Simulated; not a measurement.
# Telling isomers of CHMg2Te apart by their spectra

These gas-phase data were calculated for one isomer of CHMg2Te at PBE0-D3(BJ)/def2-SVP (harmonic, unscaled wavenumbers; equilibrium rotational constants with average atomic masses):

- rotational constants: 4.288, 1.698, 1.216 GHz
- all wavenumbers above 1500 cm⁻¹: 3156

Candidates:

(1) `[CH]1[Mg][Mg][Te]1`, a doublet
(2) `[CH]1[Mg][Te][Mg]1`, a doublet

**Question.** Which structure fits? Where the bands don't settle it, estimate the moments of inertia from typical bond lengths.

**Answer.** Candidate (1). The rotational constants decide: (2) would give 3.135, 2.411, 1.481 GHz.

The same quantities for all candidates:

```tsv
	rotational constants (GHz)	wavenumbers above 1500 cm⁻¹	E above the lowest, PBE0-D3(BJ)/def2-SVP (kcal/mol)
(1)	4.288, 1.698, 1.216	3156	0.0
(2)	3.135, 2.411, 1.481	3087	1.1
```

Open shells are spin-unrestricted. Atoms past krypton carry core potentials. Programs: an electronic-structure code.

Time and hardware: 4 timed runs behind this (inputs of 5 atoms) needed 54 to 74 s of wall time each, on one thread of Intel Xeon 6975P-C (Granite Rapids). The hosts were shared, so the times are rough. The program was a development build.
